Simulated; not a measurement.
```yaml
crystal:
  periodic: [false, false, false]
  atoms:
    - {symbol: Fe, position_ang: [0.443573, 0.115870, -0.224437]}
    - {symbol: C, position_ang: [0.958600, -1.014727, 1.579792]}
    - {symbol: C, position_ang: [-0.459532, -1.013497, 1.467210]}
    - {symbol: C, position_ang: [-0.884023, 0.332262, 1.438036]}
    - {symbol: C, position_ang: [0.279660, 1.167717, 1.649208]}
    - {symbol: C, position_ang: [1.398135, 0.326983, 1.772581]}
    - {symbol: H, position_ang: [1.598496, -1.896548, 1.571681]}
    - {symbol: H, position_ang: [-1.094917, -1.893391, 1.368547]}
    - {symbol: H, position_ang: [-1.910211, 0.688415, 1.353519]}
    - {symbol: H, position_ang: [0.269430, 2.253377, 1.741635]}
    - {symbol: H, position_ang: [2.434180, 0.644162, 1.881963]}
    - {symbol: I, position_ang: [2.498379, -0.393172, -1.682832]}
    - {symbol: P, position_ang: [-0.176991, 1.725979, -1.427628]}
    - {symbol: F, position_ang: [0.811568, 2.907323, -1.774121]}
    - {symbol: F, position_ang: [-1.371546, 2.618932, -0.875298]}
    - {symbol: F, position_ang: [-0.751394, 1.475268, -2.882097]}
    - {symbol: P, position_ang: [-0.738352, -1.547502, -1.505246]}
    - {symbol: F, position_ang: [-0.808081, -1.670705, -3.082529]}
    - {symbol: F, position_ang: [-2.281215, -1.816240, -1.189668]}
    - {symbol: F, position_ang: [-0.215769, -3.010494, -1.180306]}
basis:
  gaussian: {orbitals: def2-TZVP, initial_orbitals: start.molden}
magnetization: {spin_polarized: true, initial_magnetization: 2}
hamiltonian: {xc: pbe0, dispersion: d4}
scf: {omitted_lower_state_checks: [starts]}
output: {orbitals: {seedname: orbitals}}
```

The file start.molden holds the orbitals of an earlier run on this structure, at another level or in another basis.

```sh
$ dft run in.yaml --threads 6 --pin off --events-out ev --progress --plain --max-ram 7833MiB
```

(1) Does this run fit into the memory that it is given?

Answers

(1) No. It has 540 basis functions, and the program plans for 11 GiB where 8 GiB are given.

The PBE0-D4/def2-TZVP single point behind this (20 atoms in its input) lasted 12 s of wall time on 6 threads of Intel Xeon at 2.7 GHz. The host was shared with other jobs. The program was a development build.
